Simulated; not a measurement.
Consider the ligand exchange at a Zn–C bond: `C#[C][ZnH]` + `C[SiH2]O` → `C[SiH2][O][ZnH]` + `C#C`.

Isolated molecules relaxed with PBE0-D4/def2-TZVP; ΔE leaves out vibrations. CCSD(T)/CBS is the MP2 limit (def2-TZVPP, def2-QZVPP) plus CCSD(T) − MP2 in def2-TZVPP, frozen cores. This one scheme is used for every species. DFT in def2-TZVPP. B3LYP here is the variant with VWN-RPA as its local correlation; programs differ in this. HSE06 is defined as in plane-wave codes. Scalar relativity is left out up to krypton. One conformer a species, not always the lowest.

`C#[C][ZnH]`:

Cartesian coordinates in Å:
```
C -0.505 0.975 1.125
C -0.113 0.225 0.258
Zn 0.490 -0.943 -1.089
H -0.850 1.634 1.888
H 0.978 -1.892 -2.182
```

`C[SiH2]O`:

Cartesian coordinates in Å:
```
C -0.798 0.175 0.842
Si 0.623 0.247 -0.361
O 0.960 -1.222 -1.036
H -0.957 1.156 1.299
H -0.598 -0.544 1.640
H -1.728 -0.115 0.346
H 1.873 0.645 0.332
H 0.308 1.248 -1.422
H 0.317 -1.592 -1.641
```

`C[SiH2][O][ZnH]`:

```xyz
10

C    -0.810    0.463   -1.514
Si   -0.062   -0.611   -0.189
O     0.484    0.300    1.039
Zn    1.314    0.348    2.594
H    -1.178   -0.151   -2.341
H    -1.649    1.041   -1.120
H    -0.071    1.162   -1.912
H     1.049   -1.419   -0.779
H    -1.093   -1.581    0.295
H     2.018    0.449    3.926
```

`C#C`:

Cartesian coordinates in Å:
```
C 0.485 0.271 0.223
C -0.485 -0.271 -0.223
H 1.348 0.752 0.620
H -1.348 -0.752 -0.620
```

```csv
level,ΔE (kcal/mol),difference from CCSD(T)/CBS
revPBE-D4,-4.7,2.5
B97M-V,-6.2,1.0
BHLYP-D4,-6.9,0.3
PBE-QIDH,-5.0,2.2
BLYP,-6.1,1.1
B3LYP,-6.0,1.2
r2SCANh,-5.5,1.7
HSE06,-4.3,2.9
HF/def2-SVP,-8.9,-1.7
CCSD/def2-SVP,-9.3,-2.1
CCSD(T)/CBS,-7.2,0
```

Largest T1 diagnostic among the species: 0.016.

Leaving LDA and LC-ωPBE aside and taking each functional with its dispersion term where it has one, the values, not all of them listed here, spread over 2.4 kcal/mol, from CAM-B3LYP-D4 to HSE06-D4. At CCSD(T), def2-SVP lies −1.7 kcal/mol from the extrapolated value and def2-TZVPP +1.6 kcal/mol. In def2-TZVPP, CCSD(T) changes the Hartree–Fock value by +0.9 kcal/mol (the triples alone add +0.4 kcal/mol) and MP2 by +1.0 kcal/mol.

Wall times of runs on species here (4 to 10 atoms): revPBE-D4/def2-TZVPP single point (4 runs), 0.3 to 3.1 s each on 2 threads; CAM-B3LYP-D4/def2-TZVPP single point (4 runs), 0.4 to 6 s each on 2 threads; B97M-V/def2-TZVPP single point (4 runs), 0.85 to 19 s each on 2 threads; PBE0-D4/def2-TZVP vibrational analysis (3 runs), 6 s to 2.3 min each on 2 threads, plus one NVIDIA H100 GPU for one of the runs. They ran on AMD EPYC 7R13 or Intel Xeon Platinum 8488C (where recorded). Some hosts and some GPUs were shared, so the times are rough. The program was a development build.
